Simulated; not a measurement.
Reaction (cleavage of the Sn–B bond): `C[B]([SiH3])[SnH3]` + `C#CN` → `C#C[NH][SnH3]` + `CB[SiH3]`

Program: an electronic-structure code. Geometries: PBE0-D4/def2-TZVP. ΔE: electronic, gas phase. CCSD(T)/CBS is the MP2 limit (def2-TZVPP, def2-QZVPP) plus CCSD(T) − MP2 in def2-TZVPP, frozen cores. This one scheme is used for every species. Functionals use def2-TZVPP. B3LYP here is the variant with VWN-RPA as its local correlation; programs differ in this. def2 core potentials past Kr. For Sn outer-core shells are correlated without core-valence functions, which leaves a few kJ/mol of doubt a bond. Each species was taken in one conformer, which may not be the lowest.

```json
{"level": "PBE-D4", "ΔE (kJ/mol)": "4.2", "difference from CCSD(T)/CBS": "8.2"}
{"level": "r2SCAN-D4", "ΔE (kJ/mol)": "-3.7", "difference from CCSD(T)/CBS": "0.3"}
{"level": "PBE0-D4", "ΔE (kJ/mol)": "2.5", "difference from CCSD(T)/CBS": "6.5"}
{"level": "B3LYP-D4", "ΔE (kJ/mol)": "-7.2", "difference from CCSD(T)/CBS": "-3.2"}
{"level": "ωB97X-V", "ΔE (kJ/mol)": "-8.9", "difference from CCSD(T)/CBS": "-4.9"}
{"level": "ωB97M-V", "ΔE (kJ/mol)": "-5.9", "difference from CCSD(T)/CBS": "-1.9"}
{"level": "B2PLYP", "ΔE (kJ/mol)": "-11.1", "difference from CCSD(T)/CBS": "-7.1"}
{"level": "PBE", "ΔE (kJ/mol)": "2.0", "difference from CCSD(T)/CBS": "6.0"}
{"level": "r2SCAN", "ΔE (kJ/mol)": "-4.4", "difference from CCSD(T)/CBS": "-0.4"}
{"level": "PBE0", "ΔE (kJ/mol)": "0.3", "difference from CCSD(T)/CBS": "4.3"}
{"level": "B3LYP", "ΔE (kJ/mol)": "-10.7", "difference from CCSD(T)/CBS": "-6.7"}
{"level": "HF/def2-TZVPP", "ΔE (kJ/mol)": "-23.5", "difference from CCSD(T)/CBS": "-19.5"}
{"level": "MP2/def2-TZVPP", "ΔE (kJ/mol)": "-7.8", "difference from CCSD(T)/CBS": "-3.8"}
{"level": "SCS-MP2/def2-TZVPP", "ΔE (kJ/mol)": "-13.0", "difference from CCSD(T)/CBS": "-9.0"}
{"level": "CCSD/def2-TZVPP", "ΔE (kJ/mol)": "-6.2", "difference from CCSD(T)/CBS": "-2.2"}
{"level": "CCSD(T)/def2-TZVPP", "ΔE (kJ/mol)": "-5.0", "difference from CCSD(T)/CBS": "-1.0"}
{"level": "HF/def2-QZVPP", "ΔE (kJ/mol)": "-25.1", "difference from CCSD(T)/CBS": "-21.1"}
{"level": "MP2/def2-QZVPP", "ΔE (kJ/mol)": "-7.8", "difference from CCSD(T)/CBS": "-3.8"}
{"level": "SCS-MP2/def2-QZVPP", "ΔE (kJ/mol)": "-12.8", "difference from CCSD(T)/CBS": "-8.8"}
{"level": "HF/CBS(def2)", "ΔE (kJ/mol)": "-25.3", "difference from CCSD(T)/CBS": "-21.3"}
{"level": "MP2/CBS(def2)", "ΔE (kJ/mol)": "-6.7", "difference from CCSD(T)/CBS": "-2.7"}
{"level": "CCSD/CBS(def2)", "ΔE (kJ/mol)": "-5.2", "difference from CCSD(T)/CBS": "-1.2"}
{"level": "CCSD(T)/CBS", "ΔE (kJ/mol)": "-4.0", "difference from CCSD(T)/CBS": "0"}
```

Largest T1 diagnostic among the species: 0.014.

The D4 term adds +3.5 kJ/mol with B3LYP and +2.2 kJ/mol with PBE0; it sums over pairs of atoms, weighted by their polarisabilities, and B3LYP, whose exchange is more repulsive, gets the larger term. In def2-TZVPP, CCSD(T) changes the Hartree–Fock value by +18.4 kJ/mol (the triples alone add +1.2 kJ/mol) and MP2 changes it by +15.7 kJ/mol.

CCSD(T)/CBS has its own doubt, a few kJ/mol and more with outer-core shells, so smaller differences from it don't rank the levels.

Wall-clock times of runs on species here (6 to 13 atoms): PBE-D4/def2-TZVPP single point (4 runs), 0.6 to 3.5 s each on 2 to 4 threads; B3LYP-D4/def2-TZVPP single point (4 runs), 0.75 to 7 s each on 2 to 4 threads; wB97X-V/def2-TZVPP single point (4 runs), 1.6 to 11 s each on 2 to 4 threads; PBE0-D4/def2-TZVP relaxation (4 runs), 4.1 to 91 s each on 2 to 4 threads; CCSD(T)/def2-TZVPP single point (4 runs), 3.3 s to 5.5 min each on 2 to 4 threads; CCSD(T)/def2-QZVPP single point, 2.9 min on 2 threads. The processor was Arm Neoverse V1 (where recorded). Some hosts were shared with other jobs. The program was a development build.
